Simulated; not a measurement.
Reactions of `[SiH3][O][GaH][SH]`.

Calculated with an electronic-structure code (gas phase, PBE0-D4/def2-TZVP geometries, no zero-point term in ΔE). CBS: MP2 limit from def2 TZ/QZ plus the TZ coupled-cluster correction, frozen cores. This one scheme is used for every species. DFT in def2-TZVPP. def2 core potentials past Kr. For Ga, Ge, In, Sc, Ti outer-core shells are correlated without core-valence functions, which leaves a few kJ/mol of doubt a bond. Scalar relativity is left out up to krypton. One conformer a species, not always the lowest.

| reaction | r2SCAN-D4 (kJ/mol) |
| --- | --- |
| `[SiH3][O][GaH][SH]` + `CCN` → `[NH2][GaH][O][SiH3]` + `CCS` | 29 |
| `[SiH3][O][GaH][SH]` + `C[CH2][In]([OH])[OH]` → `[OH][Ga]([SH])[O][SiH3]` + `C[CH2][InH][OH]` | -15 |
| `[SiH3][O][GaH][SH]` + `[CH3][Sc]([F])[F]` → `[CH3][GaH][SH]` + `[F][Sc]([F])[O][SiH3]` | -132 |
| `[SiH3][O][GaH][SH]` + `C#[C][GeH3]` → `C#[C][GaH][SH]` + `[SiH3][O][GeH3]` | 22 |
| `[SiH3][O][GaH][SH]` + `O[SiH](O)[SiH3]` → `O[SiH]([SiH3])O[SiH3]` + `[OH][GaH][SH]` | 1 |
| `[SiH3][O][GaH][SH]` + `[OH][Ge][OH]` → `[OH][Ge][O][SiH3]` + `[OH][GaH][SH]` | -5 |
| `[SiH3][O][GaH][SH]` + `[F][Ti]([SH])([SH])[SH]` → `[F][GaH][O][SiH3]` + `[SH][Ti]([SH])([SH])[SH]` | 85 |
| `[SiH3][O][GaH][SH]` + `C=C(O)Cl` → `C=C(Cl)O[SiH3]` + `[OH][GaH][SH]` | 15 |
| `[SiH3][O][GaH][SH]` + `F[SiH](F)[SiH3]` → `[SiH3][GaH][SH]` + `F[SiH](F)O[SiH3]` | -96 |
| `[SiH3][O][GaH][SH]` + `F[CH2][GeH2][SH]` → `F[CH2][GaH][SH]` + `[SiH3][O][GeH2][SH]` | 28 |

Q: Give the CCSD(T)/CBS values in the same order. (Estimate.)

A: The calculation gave: 22, -11, -134, 21, 2, -4, 74, 15, -98, 29 kJ/mol.

Largest T1 diagnostic: 0.029, for `[SH][Ti]([SH])([SH])[SH]`, so its coupled-cluster energy is less sure.

Wall-clock times of runs on species here (5 to 13 atoms): PBE0-D4/def2-TZVPP single point (29 runs), 0.95 to 13 s each on 2 to 4 threads, plus one NVIDIA H100 GPU for one of the runs; PBE0-D4/def2-TZVP vibrational analysis (23 runs), 32 s to 3.6 min each on 2 to 4 threads, plus one NVIDIA H100 GPU for 4 of the runs. They ran on various AMD EPYC, Arm Neoverse and Intel Xeon processors (where recorded). Some hosts and some GPUs were shared, so the times are rough. The program was a development build.
